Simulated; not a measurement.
Reaction (ligand exchange at a B–O bond): `O[B-]1(O)OC=CC=[O+]1` + H₂Te → `OB(O)[TeH]` + `O=C/C=C\O`

Isolated molecules relaxed with PBE0-D4/def2-TZVP; ΔE leaves out vibrations. CCSD(T)/CBS adds triple-zeta CCSD(T) − MP2 to the extrapolated MP2 energy (def2 sets, frozen cores). Elements past krypton have def2 core potentials. For Te outer-core shells are correlated without core-valence functions, which leaves a few kJ/mol of doubt a bond. Each species was taken in one conformer, which may not be the lowest.

| level | ΔE (kJ/mol) |
| --- | --- |
| CCSD(T)/def2-TZVPP | 60.5 |
| HF/def2-QZVPP | 72.0 |

**Question.** What does CCSD(T)/CBS give? (Best estimate.)

**Answer.** The program gave: +52.1 kJ/mol. The listed levels differ from it by 8.4, 19.9 kJ/mol.

Largest T1 diagnostic among the species: 0.018.

From PBE to PBE0 (25 % exact exchange), in def2-TZVPP and without D4, ΔE moves by +12.3 kJ/mol. The D4 term adds +5.6 kJ/mol with B3LYP and +3.5 kJ/mol with PBE0; it sums over pairs of atoms, weighted by their polarisabilities, and B3LYP, whose exchange is more repulsive, gets the larger term. In def2-TZVPP, CCSD(T) changes the Hartree–Fock value by −12.6 kJ/mol (the triples alone add −3.3 kJ/mol) and MP2 changes it by −21.8 kJ/mol.

B3LYP here is the variant with VWN-RPA as its local correlation; programs differ in this.

CCSD(T)/CBS has its own doubt, a few kJ/mol and more with outer-core shells, so smaller differences from it don't rank the levels.

Wall-clock times of runs on species here (3 to 13 atoms): PBE0-D4/def2-TZVPP single point (4 runs), 0.25 to 6.5 s each on 2 threads, plus one NVIDIA H100 GPU for one of the runs; PBE0-D4/def2-TZVP vibrational analysis (3 runs), 1.5 to 92 s each on 2 threads. The processor was AMD EPYC 7R13 (where recorded). Some hosts and some GPUs were shared with other jobs. The program was a development build.
